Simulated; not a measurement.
Reactions of CH8OSiSn (`C[SiH](O)[SnH3]`).

Gas-phase electronic energies from the program, PBE0-D4/def2-TZVP geometries. CCSD(T)/CBS adds triple-zeta CCSD(T) − MP2 to the extrapolated MP2 energy (def2 sets, frozen cores). This one scheme is used for every species. Functionals use def2-TZVPP. def2 core potentials past Kr. For Ga, Ge, Sn outer-core shells are correlated without core-valence functions, which leaves a few kJ/mol of doubt a bond. Scalar relativity is left out up to krypton. Each species was taken in one conformer, which may not be the lowest.

```json
{"reaction": "`C[SiH](O)[SnH3]` → `[SiH3]C[O][SnH3]`", "ωB97X-V (eV)": "2.07", "HF/CBS(def2) (eV)": "2.02", "CCSD(T)/CBS(def2) (eV)": "2.16"}
{"reaction": "`C[SiH](O)[SnH3]` + `O[SiH2]C[Si](O)(F)F` → `C[SiH](O)[Si](O)(F)F` + `O[SiH2][CH2][SnH3]`", "ωB97X-V (eV)": "0.71", "HF/CBS(def2) (eV)": "0.72", "CCSD(T)/CBS(def2) (eV)": "0.71"}
{"reaction": "`C[SiH](O)[SnH3]` → `O[CH]([SiH3])[SnH3]`", "ωB97X-V (eV)": "2.54", "HF/CBS(def2) (eV)": "2.67", "CCSD(T)/CBS(def2) (eV)": "2.58"}
{"reaction": "`C[SiH](O)[SnH3]` + `[NH2][GaH2]` → `[NH2][SnH3]` + `C[SiH](O)[GaH2]`", "ωB97X-V (eV)": "0.85", "HF/CBS(def2) (eV)": "0.80", "CCSD(T)/CBS(def2) (eV)": "0.90"}
{"reaction": "`C[SiH](O)[SnH3]` + `F[CH]1[O][GeH2]1` → `[SnH3][CH]1[O][GeH2]1` + `C[SiH](O)F`", "ωB97X-V (eV)": "-1.75", "HF/CBS(def2) (eV)": "-1.97", "CCSD(T)/CBS(def2) (eV)": "-1.95"}
{"reaction": "`C[SiH](O)[SnH3]` + `BN` → `N[BH][SnH3]` + `C[SiH2]O`", "ωB97X-V (eV)": "0.24", "HF/CBS(def2) (eV)": "0.21", "CCSD(T)/CBS(def2) (eV)": "0.23"}
{"reaction": "`C[SiH](O)[SnH3]` + `CNBO` → `C[SiH](O)BO` + `C[NH][SnH3]`", "ωB97X-V (eV)": "1.91", "HF/CBS(def2) (eV)": "1.94", "CCSD(T)/CBS(def2) (eV)": "1.92"}
{"reaction": "`C[SiH](O)[SnH3]` → `O[SiH2][CH2][SnH3]`", "ωB97X-V (eV)": "0.30", "HF/CBS(def2) (eV)": "0.25", "CCSD(T)/CBS(def2) (eV)": "0.26"}
{"reaction": "`C[SiH](O)[SnH3]` + NH₃ → `C[SiH](N)O` + `[SnH4]`", "ωB97X-V (eV)": "-0.55", "HF/CBS(def2) (eV)": "-0.73", "CCSD(T)/CBS(def2) (eV)": "-0.47"}
{"reaction": "`C[SiH](O)[SnH3]` + H₂ → `C[SiH2][SnH3]` + H₂O", "ωB97X-V (eV)": "0.65", "HF/CBS(def2) (eV)": "0.57", "CCSD(T)/CBS(def2) (eV)": "0.64"}
```

Largest T1 diagnostic: 0.015, for `F[CH]1[O][GeH2]1`.

Wall-clock times of runs on species here (2 to 13 atoms): PBE0-D4/def2-TZVPP single point (24 runs), 0.05 to 6.5 s each on 2 to 4 threads, plus one NVIDIA H100 GPU for 2 of the runs; wB97X-V/def2-TZVPP single point (24 runs), 0.15 to 18 s each on 2 to 4 threads, plus one NVIDIA H100 GPU for 2 of the runs; CCSD(T)/def2-TZVPP single point (24 runs), 0.1 s to 12 min each on 2 to 4 threads, plus one NVIDIA H100 GPU for 2 of the runs; PBE0-D4/def2-TZVP vibrational analysis (17 runs), 0.15 s to 4.6 min each on 2 to 4 threads. They ran on various AMD EPYC, Arm Neoverse and Intel Xeon processors (where recorded). Some hosts and some GPUs were shared, and the program was a development build.
